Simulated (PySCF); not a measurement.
`C=C/C(CF)=C(/C)F`, C₆H₈F₂

Geometry:
```tsv
atom	x (Å)	y (Å)	z (Å)
C1	2.677	0.185	-0.159
C2	1.565	-0.528	-0.301
C3	0.204	-0.105	-0.011
C4	-0.078	1.238	0.607
F5	-0.749	2.062	-0.275
C6	-0.843	-0.892	-0.306
C7	-2.286	-0.598	-0.085
F8	-0.625	-2.104	-0.866
H9	2.695	1.200	0.198
H10	3.634	-0.236	-0.414
H11	1.638	-1.537	-0.683
H12	0.840	1.760	0.878
H13	-0.725	1.144	1.486
H14	-2.520	-0.608	0.981
H15	-2.889	-1.354	-0.581
H16	-2.544	0.382	-0.481
```

Computed, not measured: PySCF, GIAO wB97X-D/pcSseg-1 magnetisability, rotational g tensor and spin-rotation constants, non-relativistic, gas phase. Geometry: GFN2-xTB.

Give the nuclear spin-rotation constants along the inertial axes (H = +C I·J) beside the isotropic shieldings.

Rotational constants 2.2539, 1.8382, 1.0755 GHz. A star marks the isotopologue with that one atom substituted, in its own axes.
| atom | isotope | Caa (kHz) | Cbb (kHz) | Ccc (kHz) | mean (kHz) | σ (ppm) |
| --- | --- | --- | --- | --- | --- | --- |
| F5 | 19F | 1.138 | 0.182 | 0.200 | 0.507 | 426.3 |
| F8 | 19F | 3.764 | 2.308 | 0.737 | 2.270 | 261.5 |
| H9 | 1H | -0.130 | 0.085 | -0.124 | -0.056 | 26.3 |
| H10 | 1H | -0.080 | 0.032 | -0.117 | -0.055 | 26.4 |
| H11 | 1H | -0.170 | 0.155 | -0.112 | -0.042 | 24.7 |
| H12 | 1H | 0.153 | -0.164 | -0.114 | -0.042 | 26.3 |
| H13 | 1H | -0.122 | -0.140 | -0.006 | -0.089 | 26.8 |
| H14 | 1H | -0.225 | -0.185 | 0.014 | -0.132 | 29.4 |
| H15 | 1H | 0.007 | -0.168 | -0.112 | -0.091 | 29.8 |
| H16 | 1H | -0.225 | -0.016 | -0.077 | -0.106 | 29.1 |
| C1 | 13C* | 0.695 | 0.783 | 0.136 | 0.538 | 71.6 |
| C2 | 13C* | 0.772 | 0.910 | 0.140 | 0.607 | 50.0 |
| C3 | 13C* | 0.690 | 0.795 | 0.170 | 0.552 | 66.4 |
| C4 | 13C* | 0.605 | 0.434 | 0.203 | 0.414 | 108.5 |
| C6 | 13C* | 0.778 | 0.953 | 0.299 | 0.677 | 10.8 |
| C7 | 13C* | 0.295 | 0.257 | 0.164 | 0.239 | 168.7 |

For the geometry as given, no vibrational averaging.

How do the rotational constants and the g tensor change when H9, H10, H11, H12, H13, H14, H15, H16 are replaced by deuterium?

Constants 2.0833, 1.5626, 0.9562 GHz; g -0.0255, -0.0149, -0.0016, against -0.0279, -0.0167, -0.0020 before.

Time and hardware: the PySCF run behind this (16 atoms in its input) took 72 s on one thread of Arm Neoverse N1, with a peak memory of 0.85 GiB. The host was shared with other jobs, which can slow a run.
